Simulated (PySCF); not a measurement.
# Structure revision by computed shifts

A compound C₄H₁₂N₂Si gives the data below (simulated from a calculation) and was assigned the structure `CC/C(C)=N\N[SiH3]`.

¹³C{¹H} NMR (computed): δ 131.3 (CH), 61.6 (CH2), 18.3 (CH3), 17.9 (CH3).

¹H NMR (500 MHz, computed): δ 6.45 (q, 1H), 5.02 (s, 3H), 3.59 (q, 2H), 2.08 (d, 3H), 1.07 (t, 3H).

How the numbers were obtained: NMR shieldings at PBE0/pcSseg-1/GIAO, coordinates at the GFN2-xTB level, in PySCF 2.14 (no relativistic terms, one averaged value for each set of equivalent atoms, single conformer, gas phase).

Chemical shifts δ = σref − σ; TMS for ¹H (σref 31.72), ¹³C (σref 186.93), all at this level.

(1) Compare with the shifts computed for the proposed structure, pairing carbons in order of shift.

(2) Which isomer fits?

Results:

(1) Mapped SMILES: `[CH3:1][CH2:2]/[C:3]([CH3:4])=[N:5]\[NH:6][SiH3:7]`. Each H is labelled by its parent atom.

| atom | computed for proposal | given list | difference |
| --- | --- | --- | --- |
| C3 | 145.1 | 131.3 | +13.8 |
| C4 | 27.9 | 61.6 | -33.7 |
| C2 | 23.1 | 18.3 | +4.8 |
| C1 | 10.7 | 17.9 | -7.2 |

The rms difference is 18.7 ppm and the largest -33.7 ppm at C4 (methyl carbon). The carbon types in order of shift don't match either: C, CH3, CH2, CH3 for the proposal against CH, CH2, CH3, CH3 in the data. The proposal doesn't fit.

(2) `N(=C/C)/N([SiH3])CC`.

Carbon types of the structure: 1 × CH, 1 × CH2, 2 × CH3, leaving 3 H on heteroatoms. δC 131.3: C=N carbon. δC 61.6: sp3 CH2 bonded to N; pulled downfield by the heteroatom. δC 18.3, 17.9: methyl carbon; a saturated carbon with 1 carbon neighbour and no heteroatom attached. δH 3.59: hydrogen on an sp3 CH2 bonded to N; its carbon carries N, hence the downfield position.

Other isomers checked: C=CN(C)N(C)[SiH3] (rms 19.7 ppm); CC(C)/C=N\N[SiH3] (rms 20.2 ppm).

The shifts were computed for this structure.

Shifts are as computed. Against solution values, carbons near 30 ppm lie about +3 ppm off and those near 130 ppm about +5 ppm. Of 1211 compounds with measured shifts, 218 miss one by over three times the rms of a fit or turn the order of signals round; such compounds aren't used in these exercises. Multiplicities follow the n + 1 count of equivalent neighbours, as no J values were calculated; m marks all less simple cases, F and P coupling included.

Cost: 4 timed runs behind this (PBE0/pcSseg-1 NMR shielding; inputs of 19 atoms) took 27 to 97 s of wall time each, on one thread of Arm Neoverse V1 (where recorded). Some hosts were shared, so the times are rough.
